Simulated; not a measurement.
Tuning the range parameter of LC-ωPBE so that −HOMO meets the ionisation energy; basis def2-SVP. System: 2,4,6-triphenyltriazine (C₂₁H₁₅N₃). Charge 0, multiplicity 1. Geometry: r2SCAN-D4/def2-SVP. The ionised state is a doublet.

Geometry of the singlet:

```xyz
39

C    -0.1812   -5.4955    1.0391
C     0.1962   -5.0341   -0.2271
C     0.2423   -3.6651   -0.4881
C    -0.0902   -2.7416    0.5185
C    -0.0423   -1.2880    0.2436
N     0.3278   -0.8927   -0.9823
C     0.3570    0.4316   -1.1858
C     0.7604    0.9189   -2.5239
C     1.0997    0.0065   -3.5384
C     1.4798    0.4678   -4.7982
C     1.5253    1.8420   -5.0589
C     1.1886    2.7551   -4.0532
C     0.8080    2.2983   -2.7919
N     0.0440    1.3427   -0.2540
C    -0.3147    0.8562    0.9422
C    -0.6702    1.8226    2.0054
C    -1.0543    1.3668    3.2788
C    -1.3890    2.2791    4.2789
C    -1.3441    3.6536    4.0197
C    -0.9626    4.1134    2.7542
C    -0.6271    3.2047    1.7511
N    -0.3718   -0.4501    1.2364
C    -0.4686   -3.2112    1.7885
C    -0.5131   -4.5811    2.0452
H    -0.2167   -6.5700    1.2423
H     0.4559   -5.7476   -1.0145
H     0.5344   -3.2863   -1.4696
H     1.0583   -1.0618   -3.3162
H     1.7427   -0.2472   -5.5833
H     1.8239    2.2022   -6.0480
H     1.2236    3.8295   -4.2554
H     0.5419    2.9954   -1.9947
H    -1.0835    0.2908    3.4624
H    -1.6870    1.9180    5.2676
H    -1.6070    4.3680    4.8056
H    -0.9270    5.1874    2.5499
H    -0.3271    3.5445    0.7577
H    -0.7241   -2.4828    2.5608
H    -0.8082   -4.9401    3.0355
```

Single mean-field runs in def2-SVP are fitted with def2-universal-jkfit.

| ω (1/bohr) | HOMO (eV) | LUMO (eV) | vertical IE (eV) | HOMO + IE (eV) |
| --- | --- | --- | --- | --- |
| 0.1 | -7.46 | -1.38 | 8.13 | 0.67 |
| 0.15 | -8.14 | -0.94 | 8.40 | 0.26 |
| 0.3 | -9.21 | -0.23 | 8.92 | -0.30 |

(1) Estimate the row for 0.2 bohr⁻¹.

(2) Where does the tuning condition hold?

Results:

(1) 
| ω (1/bohr) | HOMO (eV) | LUMO (eV) | vertical IE (eV) | HOMO + IE (eV) |
| --- | --- | --- | --- | --- |
| 0.2 | -8.59 | -0.61 | 8.65 | 0.06 |

(2) Near ω = 0.22 bohr⁻¹, by linear interpolation.

Time and hardware: 8 timed runs behind this (inputs of 39 atoms) took 3.7 to 40 s of wall time each (median 14 s), on one NVIDIA H100 GPU, with 2 threads of AMD EPYC 7R13. Launch command: `dft run in.yaml --threads 2 --pin off --events-out ev --progress --plain --max-ram 32768MiB --backend cuda --devices 0, --max-vram 18GiB`. The hosts and some GPUs were shared with other jobs. The program was a development build.
